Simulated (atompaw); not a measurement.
PBEsol PAW (atompaw) dataset for Ni, scalar-relativistic all-electron reference.

The input file (atompaw 4.2.0.5):

```
Ni 28
GGA-PBESOL scalarrelativistic loggrid 1500 logderivrange -10 5 376
4 4 3 0 0 0
4 0 1.5
4 1 0
3 2 8
0 0 0
c
c
v
v
c
v
v
v
2
1.35 1.10 1.05 1.10
n
n
y
-0.4
n
bloechl sinc
3 0 troulliermartins
PWSCFOUT
UPFDX 0.0125d0 UPFXMIN -7.d0 UPFZMESH 28.d0
END
```

Command:

```bash
atompaw < Ni.input > Ni.log
```

The program printed (summary file):

```
Completed calculations for Ni (AE)

 Exchange-correlation type: GGA, Perdew-Burke-Ernzerhof modified (PBEsol)

 Radial integration grid is logarithmic
 r0 =   2.9784097E-04 h =   8.3395472E-03   n =      1500 rmax =   8.0000000E+01

 Scalar relativistic calculation

 AEatom converged in  30 iterations
   nz     =  28.00
   delta  =       2.549616826672E-17

 All Electron Orbital energies:
  n  l      occupancy      energy
  1  0      2.0000000E+00 -6.0332950E+02
  2  0      2.0000000E+00 -7.2406886E+01
  3  0      2.0000000E+00 -8.4621127E+00
  4  0      1.5000000E+00 -6.8334820E-01
  2  1      6.0000000E+00 -6.2360749E+01
  3  1      6.0000000E+00 -5.5577626E+00
  4  1      0.0000000E+00 -3.0816689E-01
  3  2      8.0000000E+00 -9.7273529E-01

 Total energy
   Total                    :    -3038.19775342718367

 ---
 Completed calculations for Ni (SC)

 Exchange-correlation type: GGA, Perdew-Burke-Ernzerhof modified (PBEsol)

 Radial integration grid is logarithmic
 r0 =   2.9784097E-04 h =   8.3395472E-03   n =      1500 rmax =   8.0000000E+01

 Scalar relativistic calculation

 SCatom converged in   2 iterations
   nz     =  28.00
   delta  =       2.031747675377E-17

 Valence Electron Orbital energies:
  n  l      occupancy      energy
   3  0      2.0000000E+00 -8.4621127E+00
   4  0      1.5000000E+00 -6.8334820E-01
   3  1      6.0000000E+00 -5.5577626E+00
   4  1      0.0000000E+00 -3.0816689E-01
   3  2      8.0000000E+00 -9.7273529E-01

 Total energy
   Total                    :    -3038.19775342468392
   Valence                  :     -425.73935394424757

 PAW parameters:
       lmax =            2
         rc =    1.3549600822060268
        irc =         1011
   rc_shape =    1.0999143981657395
    rc_vloc =    1.0549813521532798
    rc_core =    1.0999143981657395
   Vloc: Norm-conserving Troullier-Martins with l= 3;e=   0.0000E+00
   Projector type: Bloechl + Gram-Schmidt ortho.
   Sinc^2 compensation charge shape zeroed at   1.0999E+00

 Number of basis functions     6
 No.   n  nodes  l      Energy         Cp coeff         Occ
  1    3    2    0   -0.8462113E+01 -0.2221895E+02  0.2000000E+01
  2    4    3    0   -0.6833482E+00 -0.2914972E+02  0.1500000E+01
  3    3    1    1   -0.5557763E+01 -0.8211283E+01  0.6000000E+01
  4    4    2    1   -0.3081669E+00 -0.1040834E+02  0.0000000E+00
  5    3    0    2   -0.9727353E+00  0.7068455E+01  0.8000000E+01
  6  999    1    2   -0.4000000E+00  0.7638199E+02  0.0000000E+00

 Eigenvalues of overlap operator (in the basis of projectors):
    1        1.68375026E-02
    2        1.79549267E-01
    3        6.96829156E-01
    4        3.14968617E+00
    5        4.55982260E+00
    6        1.90403426E+01

 Orbital leakage outside PAW augmentation regions
   orb  is_core?  %out_of_sphere
   1 0    T           0.00
   2 0    T           0.00
   3 0    F           3.09
   4 0    F          94.00
   2 1    T           0.00
   3 1    F           5.49
   4 1    F          97.69
   3 2    F          21.04

 Summary of PAW energies
   Total valence energy     :   -425.73937659957380
   Smooth energy            :    122.81386506977549
   One center               :   -548.55324166934929
   Smooth kinetic           :    189.03789822093290
   Vloc energy              :    -82.28793853854594
   Smooth exch-corr         :    -42.29042733536443
   One-center xc            :    -81.31787058345765
```

The run took about 3.4 s on one core of a shared server CPU.
